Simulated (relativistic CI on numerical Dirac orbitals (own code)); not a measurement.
## Energy levels of Mc XXII

Calculated at this level of theory: Dirac-Coulomb-Breit CI, KLI orbitals optimised for each configuration, a model potential for QED, unscaled Slater integrals (own radial code, finite nucleus).

Configuration list (outside the closed core [Xe] 4f14 5d10 6p6): 5f8.6s2, 5f10, 5f9.6s, 5f9.7s, 5f7.6s2.7s, 5f6.6s2.7s2, 5f8.7s2. Levels of other configurations are missing.

```csv
No.,Configuration,Term,J,E (cm⁻¹),%,Next component (%),Landé g,jj configuration (%)
41,5f8.6s2,5L,9,141671.6,52,22 3M,1.094,5f5/2^4 5f7/2^4 (90)
42,5f8.6s2,5L,8,141732.3,44,23 3K,1.106,5f5/2^4 5f7/2^4 (93)
43,5f8.6s2,5D,3,142077.8,17,15 3F,1.147,5f5/2^4 5f7/2^4 (76)
44,5f8.6s2,5G,4,143723.7,30,22 3H,1.034,5f5/2^4 5f7/2^4 (69)
45,5f8.6s2,3G,4,144197.6,22,21 5I,1.009,5f5/2^4 5f7/2^4 (61)
46,5f8.6s2,5H,6,148066.9,32,17 5I,1.090,5f5/2^4 5f7/2^4 (83)
47,5f8.6s2,5G,5,149404.8,20,19 5I,1.055,5f5/2^4 5f7/2^4 (91)
48,5f8.6s2,3F,2,151749.7,36,25 3D,0.934,5f5/2^5 5f7/2^3 (70)
49,5f8.6s2,3N,11,154154.9,53,47 3O,1.049,5f5/2^4 5f7/2^4 (100)
50,5f8.6s2,1G,4,154394.1,23,22 3H,0.987,5f5/2^5 5f7/2^3 (55)
51,5f8.6s2,3O,12,154604.1,66,34 1Q,1.052,5f5/2^4 5f7/2^4 (99)
52,5f8.6s2,3G,3,154876.5,25,22 3F,0.933,5f5/2^5 5f7/2^3 (57)
53,5f8.6s2,5H,3,155182.8,38,18 3F,0.804,5f5/2^4 5f7/2^4 (88)
54,5f8.6s2,5I,8,155406.2,26,26 1L,1.058,5f5/2^4 5f7/2^4 (95)
55,5f8.6s2,5K,9,155892.5,41,26 3N,1.067,5f5/2^4 5f7/2^4 (97)
56,5f8.6s2,5G,6,156115.4,21,14 3K,1.066,5f5/2^4 5f7/2^4 (94)
57,5f8.6s2,3G,4,157436.7,25,23 3F,1.169,5f5/2^4 5f7/2^4 (60)
58,5f8.6s2,5G,2,157706.3,34,19 3P,0.953,5f5/2^4 5f7/2^4 (86)
59,5f8.6s2,5I,7,158035.7,37,22 3K,1.087,5f5/2^4 5f7/2^4 (92)
60,5f8.6s2,3H,5,158410.0,30,18 5I,1.015,5f5/2^4 5f7/2^4 (57)
61,5f8.6s2,5P,1,159200.9,35,32 5D,1.587,5f5/2^4 5f7/2^4 (84)
62,5f8.6s2,3G,5,162153.9,20,20 3I,1.019,5f5/2^4 5f7/2^4 (77)
63,5f8.6s2,5H,4,164427.9,26,26 5G,1.086,5f5/2^4 5f7/2^4 (91)
64,5f8.6s2,3M,10,164502.4,70,20 3N,1.071,5f5/2^4 5f7/2^4 (99)
65,5f8.6s2,5P,3,164593.7,26,17 3D,1.255,5f5/2^4 5f7/2^4 (75)
66,5f8.6s2,3P,1,165904.5,29,26 5D,1.161,5f5/2^4 5f7/2^4 (70)
67,5f8.6s2,5H,7,166579.5,33,23 5K,1.121,5f5/2^4 5f7/2^4 (95)
68,5f8.6s2,5F,2,167168.4,25,20 5D,1.283,5f5/2^4 5f7/2^4 (87)
69,5f8.6s2,3K,8,169689.9,45,32 3L,1.045,5f5/2^4 5f7/2^4 (98)
70,5f8.6s2,3H,6,169703.9,17,17 3I,1.043,5f5/2^4 5f7/2^4 (88)
71,5f8.6s2,5H,5,171447.4,23,20 3G,1.064,5f5/2^4 5f7/2^4 (81)
72,5f8.6s2,3H,4,172795.6,22,18 5F,1.071,5f5/2^4 5f7/2^4 (75)
73,5f8.6s2,3K,7,174551.7,31,27 3I,1.036,5f5/2^4 5f7/2^4 (95)
74,5f8.6s2,3L,9,174566.0,37,26 1M,1.045,5f5/2^4 5f7/2^4 (94)
75,5f8.6s2,3I,6,176053.4,29,25 1I,1.025,5f5/2^4 5f7/2^4 (91)
76,5f8.6s2,3I,7,176963.2,27,25 3K,1.051,5f5/2^4 5f7/2^4 (91)
77,5f8.6s2,3K,8,177711.6,40,17 3M,1.079,5f5/2^4 5f7/2^4 (89)
78,5f8.6s2,5H,5,179140.1,24,23 3H,1.047,5f5/2^4 5f7/2^4 (85)
79,5f8.6s2,5G,3,179821.5,20,19 7F,1.193,5f5/2^4 5f7/2^4 (53)
80,5f8.6s2,3F,2,180223.4,60,15 3D,0.917,5f5/2^4 5f7/2^4 (95)
81,5f8.6s2,1I,6,181753.2,23,23 3K,1.019,5f5/2^4 5f7/2^4 (92)
82,5f8.6s2,3H,4,183303.0,37,22 1G,1.005,5f5/2^4 5f7/2^4 (90)
83,5f8.6s2,3I,5,184293.5,22,19 3H,1.047,5f5/2^4 5f7/2^4 (81)
84,5f8.6s2,5D,3,185460.8,29,18 3F,1.214,5f5/2^4 5f7/2^4 (52)
85,5f8.6s2,3P,0,187918.7,47,29 5D,,5f5/2^4 5f7/2^4 (83)
```

Energies count from the lowest computed level. Filled j subshells are mostly left out of the jj labels.

The mean weight of the leading LS term, summed over parents, in these 45 levels is 33 %, and that of the leading jj configuration (from the same eigenvectors) 83 %, so jj coupling describes them better and the LS labels are nominal.

At this charge energies of transitions that change n are usually good to better than 1 %, and those within a shell (Δn = 0) to a few per cent. Terms inside the open d or f shell come out 10 to 20 % too wide with unscaled integrals.

LS names give the leading component of a level, which can be under half, so a name can repeat, a term be missing and a line seem to break the LS rules.

Run time: the calculation behind this needed 1.1 s of wall time on one thread (processor not recorded).
